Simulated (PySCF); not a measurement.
**Stationary points of CI₄**

All numbers come from B3LYP/[C def2-SVP, I def2-SVP with ECP28], scalar-relativistic core potentials, density fitting, no spin–orbit coupling, PySCF.

Relaxations began from a few typed shapes. The search is not exhaustive: other isomers or separated fragments can lie lower, and high-lying points may rest on an excited occupation.

Order these stationary points by electronic energy, lowest first, in kJ/mol from the lowest minimum.
A. singlet Td: C–I 2.198 Å (×4); I–C–I 109.5° (×6)
B. singlet D4h: C–I 2.388 Å (×4); I–C–I 90.0° (×4), I–C–I 180.0° (×2)

A (0.0), B (412.8).

Which of them are minima?

By energy in kJ/mol, 0.0: minimum; 412.8: saddle point, 4 imaginary modes.

Counting electrons, carbon keeps none of its valence electrons outside its bonds, so the VSEPR class is AX4 and the expected shape is tetrahedral (Td), as computed.

Of two timed runs behind this (inputs of 5 atoms), the shorter needed 51 s of wall time and the longer 59 s, on 2 to 4 threads of Arm Neoverse V1 or Intel Xeon 6975P-C (Granite Rapids). The hosts were shared, so the times are rough.
